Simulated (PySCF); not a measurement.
The numbers are results of B3LYP-D3(BJ)/def2-TZVP // PBE0-D4/def2-SVP run with PySCF, not measurements. Isolated molecules, 0 K electronic values unless said otherwise. One relaxed conformer stands for a flexible species; it need not be the lowest. B3LYP has the VWN-RPA correlation part, as in Gaussian. 

Reference species: [In(F)3(pyridine)] (neutral, multiplicity 1).

| Item | Result |
|---|---|
| S1 oscillator strength | 0.054 |
| HOMO | -8.77 eV |

Changed species: [In(F)3(N(CH3)3)] (adduct with N(CH3)3; the reference has adduct with pyridine).

Q: What does the change do to the S1 oscillator strength and HOMO?

A: the S1 oscillator strength goes up by 0.016, to 0.070; the HOMO goes up by 0.08 eV, to -8.69 eV.
